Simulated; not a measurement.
Reactions of `[F][Cd][SH]`.

Isolated molecules relaxed with PBE0-D4/def2-TZVP; ΔE leaves out vibrations. CBS: MP2 limit from def2 TZ/QZ plus the TZ coupled-cluster correction, frozen cores. This one scheme is used for every species. DFT in def2-TZVPP. def2 core potentials past Kr. For Br, Cd, Ge, Hf outer-core shells are correlated without core-valence functions, which leaves a few kJ/mol of doubt a bond. Scalar relativity is left out up to krypton. One conformer a species, not always the lowest.

| reaction | CCSD(T)/CBS(def2) (eV) |
| --- | --- |
| `[F][Cd][SH]` + `Cl[Si]Br` → `[F][Cd][Br]` + `S[Si]Cl` | -0.26 |
| `[F][Cd][SH]` + `[F][Hf]([F])([SH])[SH]` → `[SH][Cd][SH]` + `[F][Hf]([F])([F])[SH]` | ? |
| `[F][Cd][SH]` + `Cl[CH2][ZnH]` → `[F][Cd][Cl]` + `S[CH2][ZnH]` | -0.37 |
| `[F][Cd][SH]` + `[OH][Ge]1([F])[CH2][O]1` → `[OH][Cd][F]` + `[F][Ge]1([SH])[CH2][O]1` | 0.72 |
| `[F][Cd][SH]` + HBr → `[F][Cd][Br]` + H₂S | ? |
| `[F][Cd][SH]` + CH₃OH → `C[O][Cd][F]` + H₂S | 1.06 |

Problem. Fill in the missing values. (Estimate.)

Solution. The program gave: `[F][Cd][SH]` + `[F][Hf]([F])([SH])[SH]` → `[SH][Cd][SH]` + `[F][Hf]([F])([F])[SH]`: -1.43 eV; `[F][Cd][SH]` + HBr → `[F][Cd][Br]` + H₂S: -0.50 eV.

Largest T1 diagnostic: 0.018, for `C[O][Cd][F]`.

Wall-clock times of runs on species here (2 to 8 atoms): PBE0-D4/def2-TZVPP single point (17 runs), 0.25 to 7 s each; PBE0-D4/def2-TZVP vibrational analysis (16 runs), 2.9 s to 3.7 min each. They ran on 2 to 4 threads of various AMD EPYC and Arm Neoverse processors (where recorded). Some hosts were shared with other jobs. The program was a development build.
